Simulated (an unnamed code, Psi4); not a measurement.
The Psi4 input:
```
memory 2 GB

molecule {
1 1
C     1.85016036    0.15275445   -1.53830907
C     1.18570532   -0.66137426   -0.43372708
C     2.17912250   -1.01257269    0.66435086
N     0.00239877    0.07577336    0.07168549
Si    0.07996878    1.20466011    1.30283793
C    -1.25109522   -0.29151950   -0.62876994
C    -1.90047098   -1.46938359    0.08974404
C    -2.22240120    0.87240290   -0.75807994
H     1.14475133    0.39315141   -2.32937202
H     2.66688671   -0.41529485   -1.97393857
H     2.25047107    1.08112412   -1.13669582
H     0.80402941   -1.59490161   -0.85620360
H     1.67101491   -1.43339755    1.52932948
H     2.87244641   -1.76064114    0.28815019
H     2.76665916   -0.14945785    0.96814951
H    -1.10762842    1.94874958    1.66226122
H     1.33828527    1.41594549    1.98548576
H    -0.95651973   -0.60103741   -1.63566481
H    -1.21569363   -2.30920528    0.17205928
H    -2.21202995   -1.17696478    1.09009438
H    -2.77587919   -1.79950592   -0.46169301
H    -2.72451172    1.08418402    0.18309408
H    -2.98948585    0.61312260   -1.48352182
H    -1.71527500    1.76663014   -1.11431718
}

set {
  basis sto-3g
  freeze_core true
  mp2_type conv
  scf_type pk
  puream true
  d_convergence 1e-8
}

energy('ccsd(t)')
print_variables()
```

Problem. Convert this to an input for the unnamed code.

Solution. One answer among several that fit: 
Unnamed-code input:
```yaml
crystal:
  periodic: [false, false, false]
  atoms:
    - {symbol: C, position_ang: [1.85016036, 0.15275445, -1.53830907]}
    - {symbol: C, position_ang: [1.18570532, -0.66137426, -0.43372708]}
    - {symbol: C, position_ang: [2.17912250, -1.01257269, 0.66435086]}
    - {symbol: N, position_ang: [0.00239877, 0.07577336, 0.07168549]}
    - {symbol: Si, position_ang: [0.07996878, 1.20466011, 1.30283793]}
    - {symbol: C, position_ang: [-1.25109522, -0.29151950, -0.62876994]}
    - {symbol: C, position_ang: [-1.90047098, -1.46938359, 0.08974404]}
    - {symbol: C, position_ang: [-2.22240120, 0.87240290, -0.75807994]}
    - {symbol: H, position_ang: [1.14475133, 0.39315141, -2.32937202]}
    - {symbol: H, position_ang: [2.66688671, -0.41529485, -1.97393857]}
    - {symbol: H, position_ang: [2.25047107, 1.08112412, -1.13669582]}
    - {symbol: H, position_ang: [0.80402941, -1.59490161, -0.85620360]}
    - {symbol: H, position_ang: [1.67101491, -1.43339755, 1.52932948]}
    - {symbol: H, position_ang: [2.87244641, -1.76064114, 0.28815019]}
    - {symbol: H, position_ang: [2.76665916, -0.14945785, 0.96814951]}
    - {symbol: H, position_ang: [-1.10762842, 1.94874958, 1.66226122]}
    - {symbol: H, position_ang: [1.33828527, 1.41594549, 1.98548576]}
    - {symbol: H, position_ang: [-0.95651973, -0.60103741, -1.63566481]}
    - {symbol: H, position_ang: [-1.21569363, -2.30920528, 0.17205928]}
    - {symbol: H, position_ang: [-2.21202995, -1.17696478, 1.09009438]}
    - {symbol: H, position_ang: [-2.77587919, -1.79950592, -0.46169301]}
    - {symbol: H, position_ang: [-2.72451172, 1.08418402, 0.18309408]}
    - {symbol: H, position_ang: [-2.98948585, 0.61312260, -1.48352182]}
    - {symbol: H, position_ang: [-1.71527500, 1.76663014, -1.11431718]}
basis:
  gaussian:
    orbitals: STO-3G
total_charge: 1
magnetization: {spin_polarized: false}
correlation: {method: ccsd_t, electrons: outside_noble_gas}
accuracy: high
```

Both were run: Psi4 gave -573.522555 Eh and the unnamed code -573.522555 Eh, 0.000 mEh apart.
